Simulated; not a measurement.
Reactions of AlFH3NTe, SMILES `[NH2][Al]([F])[TeH]`.

Computed with an electronic-structure code on PBE0-D4/def2-TZVP structures; ΔE is electronic, products minus reactants. CCSD(T)/CBS is the MP2 limit (def2-TZVPP, def2-QZVPP) plus CCSD(T) − MP2 in def2-TZVPP, frozen cores. This one scheme is used for every species. DFT in def2-TZVPP. Elements past krypton have def2 core potentials. For Br, Te outer-core shells are correlated without core-valence functions, which leaves a few kJ/mol of doubt a bond. Scalar relativity is left out up to krypton. Each species was taken in one conformer, which may not be the lowest.

```csv
reaction,B97M-V (kJ/mol),CCSD(T)/CBS(def2) (kJ/mol)
`[NH2][Al]([F])[TeH]` + H₂O → `[NH2][Al]([OH])[F]` + H₂Te,-28,-13
`[NH2][Al]([F])[TeH]` + acetylene → `C#[C][Al]([NH2])[F]` + H₂Te,33,51
`[NH2][Al]([F])[TeH]` + HBr → `[NH2][Al]([F])[Br]` + H₂Te,-56,-46
`[NH2][Al]([F])[TeH]` + silanol → `[NH2][Al]([F])[O][SiH3]` + H₂Te,-56,-43
```

Largest T1 diagnostic: 0.013, for `C#C`.

Wall-clock times of runs on species here: PBE0-D4/def2-TZVP vibrational analysis (10 runs), 0.8 s to 2.7 min each. They ran on 2 to 4 threads of various AMD EPYC and Arm Neoverse processors (where recorded). Some shared hosts; development build.
